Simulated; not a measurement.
Values are calculated unless marked as measured or tabulated.
U III, 90 electrons, occupied as [Ar] 3d10 4s1 4p6 4d10 4f14 5s2 5p6 5d10 5f3 6s2 6p6 7s2 (not the ground configuration). Level of theory: Dirac Kohn-Sham, LDA (Slater exchange, Perdew-Wang correlation), spin-unpolarised, spherical densities, finite nucleus; open shells fill j = l - 1/2 first; Fermi nuclear charge, rms radius 5.8571 fm (a radial shooting solver on a logarithmic mesh with Libxc functionals).

Spin-orbit splittings of the eigenvalues, e(l+1/2) - e(l-1/2), with zeta = 2 splitting/(2l+1) and mean radii in bohr:

| shell | occ. | splitting (eV) | zeta (eV) | <r> j=l-1/2 | <r> j=l+1/2 |
|---|---|---|---|---|---|
| 2p | 6 | 3824 | 2549 | 0.04578 | 0.05600 |
| 3p | 6 | 881.4 | 587.6 | 0.1382 | 0.1566 |
| 3d | 10 | 179.1 | 71.65 | 0.1350 | 0.1405 |
| 4p | 6 | 231.9 | 154.6 | 0.3174 | 0.3536 |
| 4d | 10 | 42.90 | 17.16 | 0.3497 | 0.3605 |
| 4f | 14 | 11.28 | 3.224 | 0.3481 | 0.3533 |
| 5p | 6 | 56.60 | 37.73 | 0.6858 | 0.7634 |
| 5d | 10 | 8.556 | 3.422 | 0.8496 | 0.8767 |
| 5f | 3 | 1.071 | 0.3061 | 1.279 | 1.308 |
| 6p | 6 | 10.02 | 6.678 | 1.584 | 1.794 |

Run time: the run behind this took 0.2 s (wall time) on one thread (processor not recorded).
